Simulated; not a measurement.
Reaction (ligand exchange at the Si–O bond): `CSBO[SiH3]` + `O[SiH](O)Br` → `O[SiH](Br)O[SiH3]` + `CSBO`

Isolated molecules relaxed with PBE0-D4/def2-TZVP; ΔE leaves out vibrations. CCSD(T)/CBS is the MP2 limit (def2-TZVPP, def2-QZVPP) plus CCSD(T) − MP2 in def2-TZVPP, frozen cores. Functionals use def2-TZVPP. B3LYP here is the variant with VWN-RPA as its local correlation; programs differ in this. For Br outer-core shells are correlated without core-valence functions, which leaves a few kJ/mol of doubt a bond. Scalar relativity is left out up to krypton. Each species was taken in one conformer, which may not be the lowest.

`CSBO[SiH3]`:

Cartesian coordinates in Å:
```
C 1.186 -2.307 0.110
S -0.016 -1.062 -0.414
B 0.473 0.386 0.535
O -0.199 1.553 0.422
Si -1.500 2.076 -0.456
H 1.886 -1.869 0.819
H 0.661 -3.138 0.580
H 1.728 -2.670 -0.762
H 1.411 0.312 1.278
H -2.688 1.241 -0.147
H -1.746 3.481 -0.060
H -1.195 1.997 -1.906
```

`O[SiH](O)Br`:

Cartesian coordinates in Å:
```
O 1.580 0.086 0.166
Si -0.016 -0.120 0.365
O -0.653 -0.826 -0.959
Br -1.073 1.822 0.660
H 1.889 0.544 -0.617
H -0.178 -0.913 1.591
H -1.548 -0.592 -1.207
```

`O[SiH](Br)O[SiH3]`:

Cartesian coordinates in Å:
```
O 0.306 -0.262 2.444
Si -0.482 0.404 1.192
Br 0.402 2.392 0.713
O -0.398 -0.499 -0.145
Si 0.091 -0.558 -1.715
H 1.264 -0.287 2.436
H -1.878 0.576 1.612
H 1.570 -0.454 -1.788
H -0.526 0.550 -2.485
H -0.348 -1.863 -2.264
```

`CSBO`:

```xyz
9

C    -0.901    0.449    1.295
S    -1.066   -0.457   -0.262
B     0.588   -0.347   -0.944
O     0.821   -0.939   -2.141
H     0.118    0.815    1.411
H    -1.591    1.292    1.296
H    -1.145   -0.214    2.125
H     1.448    0.237   -0.341
H     1.727   -0.837   -2.439
```

| level | ΔE (eV) |
| --- | --- |
| B3LYP-D4 | -0.16 |
| r2SCAN0-D4 | -0.16 |
| CAM-B3LYP-D4 | -0.18 |
| revPBE | -0.14 |
| HF/def2-SVP | -0.25 |
| CCSD/def2-SVP | -0.24 |
| SCS-MP2/def2-TZVPP | -0.18 |
| HF/CBS(def2) | -0.20 |

What does CCSD(T)/CBS give? (Best estimate.)

The program gave: -0.16 eV. The listed levels differ from it by 0.00, 0.00, -0.02, 0.02, -0.09, -0.08, -0.02, -0.04 eV.

Largest T1 diagnostic among the species: 0.013.

Leaving LDA and LC-ωPBE aside and taking each functional with its dispersion term where it has one, the values, not all of them listed here, spread over 0.06 eV, from BHLYP-D4 to revPBE-D4. At CCSD(T), def2-SVP lies −0.07 eV from the extrapolated value and def2-TZVPP −0.01 eV.

CCSD(T)/CBS has its own doubt, a few kJ/mol and more with outer-core shells, so smaller differences from it don't rank the levels.

Wall-clock times of runs on species here (7 to 12 atoms): revPBE-D4/def2-TZVPP single point (4 runs), 1.8 to 2.3 s each; LC-wPBE/def2-TZVPP single point (2 runs), 2.3 to 2.9 s each; CAM-B3LYP-D4/def2-TZVPP single point (4 runs), 2.7 to 4.4 s each; r2SCAN0-D4/def2-TZVPP single point (4 runs), 4.2 to 6 s each; PBE0-D4/def2-TZVP relaxation (4 runs), 35 s to 4.5 min each; PBE0-D4/def2-TZVP vibrational analysis (4 runs), 1.7 to 3 min each. They ran on 2 to 4 threads of various AMD EPYC and Arm Neoverse processors (where recorded). Some hosts were shared with other jobs. The program was a development build.
